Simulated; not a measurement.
Reaction (ligand exchange at the Al–O bond): `C[O][Al]([NH2])[Cl]` + HCl → `[NH2][Al]([Cl])[Cl]` + CH₃OH

Program: an electronic-structure code. Geometries: PBE0-D4/def2-TZVP. ΔE: electronic, gas phase. CBS: MP2 limit from def2 TZ/QZ plus the TZ coupled-cluster correction, frozen cores. This one scheme is used for every species. Functionals use def2-TZVPP. B3LYP here is the variant with VWN-RPA as its local correlation; programs differ in this. HSE06 is defined as in plane-wave codes. One conformer a species, not always the lowest.

```tsv
level	ΔE (kJ/mol)
HSE06-D4	-34.0
BHLYP-D4	-27.2
CAM-B3LYP-D4	-22.6
B3LYP	-27.1
CCSD/def2-SVP	-26.6
SCS-MP2/def2-TZVPP	-25.4
CCSD/def2-TZVPP	-25.6
SCS-MP2/def2-QZVPP	-27.4
```

Task: What does CCSD(T)/CBS give? (An estimate is asked.)

Result: the program gave: -29.5 kJ/mol. The listed levels differ from it by -4.5, 2.3, 6.9, 2.4, 2.9, 4.1, 3.9, 2.1 kJ/mol.

Largest T1 diagnostic among the species: 0.010.

Leaving LDA and LC-ωPBE aside and taking each functional with its dispersion term where it has one, the values spread over 11.3 kJ/mol, from HSE06-D4 to CAM-B3LYP-D4. LDA lies +7.4 kJ/mol from PBE without D4. At CCSD(T), def2-SVP lies +3.1 kJ/mol from the extrapolated value and def2-TZVPP +3.8 kJ/mol.

CCSD(T)/CBS has its own doubt, a few kJ/mol and more with outer-core shells, so smaller differences from it don't rank the levels.

Wall-clock times of runs on species here (2 to 10 atoms): CCSD(T)/def2-SVP single point (4 runs), 0.1 to 3.6 s each on 2 to 4 threads; CCSD(T)/def2-QZVPP single point (2 runs), 0.95 to 87 s each on 2 threads. The processor was Arm Neoverse V1 (where recorded). Some hosts were shared, so the times are rough. The program was a development build.
